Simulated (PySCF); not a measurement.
Level of theory: PySCF with PBE-D3(BJ)/def2-TZVP // PBE0-D4/def2-TZVP. All species are isolated molecules in the gas phase. One relaxed conformer stands for a flexible species; it need not be the lowest. Delta-SCF ions had no search for a lower state. 

Reference species (SMILES): `BC(=C)C(=C)N` (neutral, multiplicity 1).

```json
{
  "vertical ionisation energy (Delta-SCF)": "8.08 eV",
  "HOMO": "-5.14 eV",
  "LUMO": "-2.92 eV"
}
```

Changed species: `C(/C=C/N)=C\B`.

### Question
Predict the effect on the vertical ionisation energy (Delta-SCF), HOMO and LUMO.

### Answer
the vertical ionisation energy (Delta-SCF) falls by 0.30 eV, to 7.78 eV; the HOMO is nearly the same; the LUMO increases by 0.60 eV, to -2.32 eV.
